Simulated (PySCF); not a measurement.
## Polarisability and C₆ of Ra²⁺ (radium, charge +2)

[Rn], closed-shell 1S. Calculation: PySCF 2.14, in ANO-RCC-VTZP (9s8p5d3f2g, 97 functions); scalar relativity by spin-free X2C-1e. Coupled (time-dependent) response in atomic units; α is the mean over directions. The basis has no added diffuse functions, which lowers α and C₆.

```csv
method,mean α (bohr³),C₆ (like pair),S(−4)
PBE0,12.49,106.6,18.82
```

S(−4) is the Cauchy moment in α(ω) = α(0) + S(−4) ω² + …

α(iu) at PBE0:

```json
{"u (hartree)": "0", "α(iu) (bohr³)": "12.49"}
{"u (hartree)": "0.0500", "α(iu) (bohr³)": "12.44"}
{"u (hartree)": "0.100", "α(iu) (bohr³)": "12.30"}
{"u (hartree)": "0.200", "α(iu) (bohr³)": "11.79"}
{"u (hartree)": "0.300", "α(iu) (bohr³)": "11.03"}
{"u (hartree)": "0.500", "α(iu) (bohr³)": "9.236"}
{"u (hartree)": "0.750", "α(iu) (bohr³)": "7.152"}
{"u (hartree)": "1.00", "α(iu) (bohr³)": "5.560"}
{"u (hartree)": "1.50", "α(iu) (bohr³)": "3.572"}
{"u (hartree)": "2.00", "α(iu) (bohr³)": "2.490"}
{"u (hartree)": "3.00", "α(iu) (bohr³)": "1.427"}
{"u (hartree)": "5.00", "α(iu) (bohr³)": "0.6551"}
```

For an ion, C₆ is the dispersion term alone; charge-induced terms of lower order in 1/R come first.

Spin-orbit coupling, which splits the p, d and f shells strongly at this Z, is absent.
